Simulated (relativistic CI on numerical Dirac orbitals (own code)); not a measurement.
# Calculated levels, Md

Computed by Dirac-Coulomb-Breit CI, KLI orbitals optimised for each configuration, QED by a radiative potential, valence Slater integrals scaled by 0.85, P86 correlation energy added to each configuration (own radial code, finite nucleus).

Configuration list (outside the closed core [Rn]): 5f¹³7s², 5f¹³7s7p, 5f¹³7p², 5f¹³7s7d, 5f¹³6d², 5f¹⁴7s, 5f¹³7s6d, 5f¹⁴7p, 5f¹³7s8s, 5f¹³7s8p, 5f¹³7s9s, 5f¹³6d7p, 5f¹³7s6f, 5f¹⁴6d, 5f¹²7s²6d, 5f¹³7s9p, 5f¹³7s8d, 5f¹³7s10s, 5f¹³7s7f, 5f¹³7s5g, 5f¹³7s10p, 5f¹²7s²7p, 5f¹⁴7d, 5f¹³7d², 5f¹²7s²8p, 5f¹²7s6d², 5f¹²7s²9s, 5f¹³6d7d, 5f¹²7s²6f, 5f¹⁴8s, 5f¹²7s²9p, 5f¹²7s²8d, 5f¹²7s²10s. Double excitations out of closed p, d and f shells are left out; levels of such configurations are missing from the list, as are those of other unlisted configurations, and high levels can miss mixing partners. These lack a partner that the ground configuration has and come out too high: 5f¹²7s²6d, 5f¹²7s²7p, 5f¹²7s²8p, 5f¹²7s²9s, 5f¹²7s²6f.

The lowest level is 5f¹³7s² ²F°7/2, with 96 % of that term; Hund's rules for 5f¹³7s² give ²F° with J = 7/2, in agreement.

| No. | Configuration | Term | J | E (eV) | % | Next component (%) | jj configuration (%) |
| --- | --- | --- | --- | --- | --- | --- | --- |
| 1 | 5f¹³7s² | ²F° | 7/2 | 0.0000 | 96 | 3 5f¹³7p² ²F° | 5f7/2^7 (96) |
| 2 | 5f¹³7s7p | ⁴D | 7/2 | 1.9120 | 45 | 22 ⁴F | 5f7/2^7 7s 7p1/2 (95) |
| 3 | 5f¹³7s² | ²F° | 5/2 | 1.9828 | 95 | 3 5f¹³7p² ²F° | 5f5/2^5 5f7/2^8 (95) |
| 4 | 5f¹³7s7p | ²G | 7/2 | 2.0617 | 44 | 29 ⁴D | 5f7/2^7 7s 7p1/2 (82) |
| 5 | 5f¹³7s7p | ⁴G | 9/2 | 2.1032 | 47 | 25 ⁴F | 5f7/2^7 7s 7p1/2 (82) |
| 6 | 5f¹³7s7p | ⁴D | 5/2 | 2.1580 | 26 | 25 ²D | 5f7/2^7 7s 7p1/2 (80) |
| 7 | 5f¹³7s7p | ⁴G | 11/2 | 2.5549 | 97 | 1 5f¹³6d7p ⁴G | 5f7/2^7 7s 7p3/2 (97) |
| 8 | 5f¹³7s7p | ²D | 3/2 | 2.6184 | 72 | 21 ⁴D | 5f7/2^7 7s 7p3/2 (97) |
| 9 | 5f¹³7s7p | ⁴F | 9/2 | 2.6412 | 41 | 31 5f¹²7s²6d ⁴F | 5f7/2^7 7s 7p3/2 (59) |
| 10 | 5f¹³7s7p | ²F | 5/2 | 2.6584 | 45 | 25 ⁴D | 5f7/2^7 7s 7p3/2 (94) |
| 11 | 5f¹³7s7p | ²F | 7/2 | 2.6798 | 36 | 34 ⁴F | 5f7/2^7 7s 7p3/2 (96) |
| 12 | 5f¹²7s²6d | ⁴F | 9/2 | 2.7193 | 47 | 26 5f¹³7s7p ⁴F | 5f7/2^6 6d3/2 (52) |
| 13 | 5f¹⁴7s | ²S | 1/2 | 2.8604 | 83 | 8 5f¹²7s6d² ²S | 7s (83) |
| 14 | 5f¹³7s6d | ⁴P° | 5/2 | 2.8767 | 88 | 7 ⁴D° | 5f7/2^7 7s 6d3/2 (69) |
| 15 | 5f¹²7s²6d | ²K | 15/2 | 2.9729 | 54 | 35 ⁴K | 5f7/2^6 6d3/2 (91) |
| 16 | 5f¹²7s²6d | ⁴G | 11/2 | 3.0206 | 74 | 15 ⁴H | 5f7/2^6 6d3/2 (74) |
| 17 | 5f¹³7s7p | ²F | 7/2 | 3.0507 | 54 | 17 5f¹²7s²6d ²F | 5f7/2^7 7s 7p3/2 (56) |
| 18 | 5f¹³7s7p | ²G | 9/2 | 3.0929 | 66 | 14 5f¹²7s²6d ²G | 5f7/2^7 7s 7p3/2 (66) |
| 19 | 5f¹³7s6d | ⁴H° | 13/2 | 3.1100 | 95 | 2 5f¹²7s²7p ²I° | 5f7/2^7 7s 6d5/2 (95) |
| 20 | 5f¹²7s²7p | ⁴G° | 11/2 | 3.1343 | 31 | 30 5f¹³7s6d ⁴H° | 5f7/2^6 7p1/2 (45) |
| 21 | 5f¹²7s²6d | ⁴K | 17/2 | 3.1372 | 94 | 3 ²L | 5f7/2^6 6d5/2 (92) |
| 22 | 5f¹³7s7p | ²D | 5/2 | 3.1409 | 74 | 7 ²F | 5f7/2^7 7s 7p3/2 (76) |
| 23 | 5f¹³7s6d | ²P° | 3/2 | 3.1447 | 45 | 39 ⁴P° | 5f7/2^7 7s 6d3/2 (61) |
| 24 | 5f¹³7s6d | ⁴H° | 11/2 | 3.1771 | 35 | 31 5f¹²7s²7p ⁴G° | 5f7/2^6 7p1/2 (42) |
| 25 | 5f¹³7s6d | ²H° | 9/2 | 3.1960 | 68 | 31 ⁴H° | 5f7/2^7 7s 6d3/2 (89) |
| 26 | 5f¹²7s²7p | ²I° | 13/2 | 3.2129 | 45 | 28 ⁴I° | 5f7/2^6 7p1/2 (91) |
| 27 | 5f¹²7s²6d | ⁴H | 13/2 | 3.2457 | 41 | 28 ⁴I | 5f7/2^6 6d3/2 (83) |
| 28 | 5f¹³7s6d | ⁴D° | 7/2 | 3.2566 | 84 | 12 ⁴F° | 5f7/2^7 7s 6d3/2 (53) |
| 29 | 5f¹²7s²6d | ⁴F | 7/2 | 3.2728 | 26 | 23 ²F | 5f7/2^6 6d3/2 (54) |
| 30 | 5f¹³7s6d | ⁴D° | 5/2 | 3.2841 | 44 | 40 ²D° | 5f7/2^7 7s 6d5/2 (58) |
| 31 | 5f¹³7s6d | ²D° | 3/2 | 3.3048 | 69 | 15 ⁴D° | 5f7/2^7 7s 6d5/2 (75) |
| 32 | 5f¹³7s6d | ⁴F° | 9/2 | 3.3330 | 89 | 5 ²G° | 5f7/2^7 7s 6d5/2 (73) |
| 33 | 5f¹²7s²6d | ⁴I | 15/2 | 3.4016 | 80 | 14 ²K | 5f7/2^6 6d5/2 (88) |
| 34 | 5f¹³7s6d | ⁴F° | 7/2 | 3.4024 | 46 | 36 ²F° | 5f7/2^7 7s 6d5/2 (64) |
| 35 | 5f¹²7s²6d | ²H | 11/2 | 3.4063 | 47 | 17 ⁴H | 5f7/2^6 6d5/2 (53) |
| 36 | 5f¹³7s6d | ⁴G° | 11/2 | 3.4439 | 85 | 7 ²H° | 5f7/2^7 7s 6d5/2 (87) |
| 37 | 5f¹²7s²6d | ²F | 5/2 | 3.4492 | 25 | 23 ²D | 5f7/2^6 6d3/2 (93) |
| 38 | 5f¹³7s6d | ⁴G° | 9/2 | 3.4512 | 54 | 35 ²G° | 5f7/2^7 7s 6d5/2 (53) |
| 39 | 5f¹³7s6d | ²F° | 5/2 | 3.4743 | 67 | 19 ⁴F° | 5f7/2^7 7s 6d5/2 (51) |
| 40 | 5f¹³7s6d | ²G° | 7/2 | 3.4791 | 63 | 25 ⁴G° | 5f7/2^7 7s 6d3/2 (68) |
| 41 | 5f¹²7s²6d | ²I | 13/2 | 3.4851 | 44 | 41 ⁴H | 5f7/2^6 6d5/2 (85) |
| 42 | 5f¹³7s6d | ²P° | 1/2 | 3.4946 | 60 | 19 ⁴D° | 5f7/2^7 7s 6d5/2 (93) |
| 43 | 5f¹²7s²6d | ²G | 9/2 | 3.5023 | 23 | 23 ⁴F | 5f7/2^6 6d3/2 (82) |
| 44 | 5f¹³7s6d | ²H° | 11/2 | 3.5627 | 87 | 9 5f¹³7p² ²H° | 5f7/2^7 7s 6d5/2 (54) |
| 45 | 5f¹²7s²6d | ²F | 7/2 | 3.6021 | 41 | 22 ⁴F | 5f7/2^6 6d5/2 (51) |
| 46 | 5f¹³7s6d | ²P° | 3/2 | 3.6236 | 57 | 18 ⁴P° | 5f7/2^7 7s 6d5/2 (74) |
| 47 | 5f¹²7s²6d | ²H | 11/2 | 3.6344 | 38 | 24 ⁴G | 5f7/2^6 6d3/2 (60) |
| 48 | 5f¹²7s²7p | ²G° | 9/2 | 3.6493 | 34 | 26 ²H° | 5f7/2^6 7p1/2 (94) |
| 49 | 5f¹³7s6d | ²D° | 5/2 | 3.6523 | 74 | 12 ²F° | 5f7/2^7 7s 6d5/2 (52) |
| 50 | 5f¹²7s²7p | ²F° | 7/2 | 3.6533 | 30 | 29 ⁴D° | 5f7/2^6 7p1/2 (92) |
| 51 | 5f¹³7s6d | ²F° | 7/2 | 3.7075 | 74 | 9 ²G° | 5f7/2^7 7s 6d5/2 (45) |
| 52 | 5f¹³7s6d | ²G° | 9/2 | 3.7245 | 77 | 7 5f¹³7p² ²G° | 5f7/2^7 7s 6d5/2 (52) |
| 53 | 5f¹²7s²6d | ²H | 11/2 | 3.7646 | 41 | 30 ⁴G | 5f7/2^6 6d5/2 (83) |
| 54 | 5f¹²7s²6d | ²G | 9/2 | 3.7756 | 37 | 23 ⁴G | 5f7/2^6 6d5/2 (63) |
| 55 | 5f¹²7s²6d | ²D | 3/2 | 3.8458 | 47 | 26 ²P | 5f7/2^6 6d5/2 (90) |
| 56 | 5f¹²7s²6d | ⁴H | 13/2 | 3.8599 | 57 | 31 ²I | 5f7/2^6 6d5/2 (90) |
| 57 | 5f¹²7s²6d | ⁴F | 9/2 | 3.8628 | 34 | 33 ²G | 5f7/2^6 6d5/2 (80) |
| 58 | 5f¹³7s7p | ⁴G | 5/2 | 3.8973 | 62 | 14 ²F | 5f5/2^5 5f7/2^8 7s 7p1/2 (95) |
| 59 | 5f¹²7s²6d | ⁴P | 5/2 | 3.9691 | 27 | 26 ²D | 5f7/2^6 6d5/2 (75) |
| 60 | 5f¹²7s²7p | ⁴I° | 15/2 | 4.0336 | 97 | 3 ²K° | 5f7/2^6 7p3/2 (95) |
| 61 | 5f¹³7s8s | ⁴F° | 9/2 | 4.0382 | 99 |  | 5f7/2^7 7s 8s (99) |
| 62 | 5f¹³7s7p | ²D | 5/2 | 4.0479 | 39 | 22 ⁴G | 5f5/2^5 5f7/2^8 7s 7p1/2 (82) |
| 63 | 5f¹³7s8s | ⁴F° | 7/2 | 4.0712 | 57 | 42 ²F° | 5f7/2^7 7s 8s (99) |
| 64 | 5f¹²7s²6d | ⁴D | 7/2 | 4.0776 | 30 | 18 ²G | 5f7/2^6 6d5/2 (67) |
| 65 | 5f¹²7s²7p | ²G° | 9/2 | 4.0872 | 65 | 26 ⁴G° | 5f7/2^6 7p3/2 (92) |
| 66 | 5f¹³7s8s | ²F° | 5/2 | 4.1041 | 74 | 25 ⁴F° | 5f7/2^7 7s 8s (99) |
| 67 | 5f¹³7s7p | ⁴G | 7/2 | 4.1044 | 47 | 23 ²G | 5f5/2^5 5f7/2^8 7s 7p1/2 (80) |
| 68 | 5f¹³7s7p | ⁴F | 3/2 | 4.1189 | 46 | 25 ⁴D | 5f5/2^5 5f7/2^8 7s 7p1/2 (81) |
| 69 | 5f¹²7s²7p | ²H° | 11/2 | 4.1223 | 54 | 29 ⁴G° | 5f7/2^6 7p3/2 (94) |
| 70 | 5f¹²7s²7p | ⁴H° | 13/2 | 4.1342 | 72 | 26 ²I° | 5f7/2^6 7p3/2 (95) |

Energies count from the lowest computed level; ° marks odd parity. Filled j subshells are mostly left out of the jj labels.

The mean weight of the leading LS term, summed over parents, in these 70 levels is 58 %, and that of the leading jj configuration (from the same eigenvectors) 77 %, so jj coupling describes them better and the LS labels are nominal.

Correlation outside the listed configurations is missing or only estimated: errors of thousands of cm⁻¹ between configurations and terms are usual at this charge. Rates and lifetimes follow the computed energies and can be off by large factors. The fine structure of a lone outer electron comes out too small, for d and f at times inverted, and misplaced configurations move strength between like terms.

LS names give the leading component of a level, which can be under half, so a name can repeat, a term be missing and a line seem to break the LS rules.

Timing: the run behind this took 10 s of wall time on one thread of Intel Xeon Platinum 8375C (Ice Lake). The host was shared, so the time is rough.
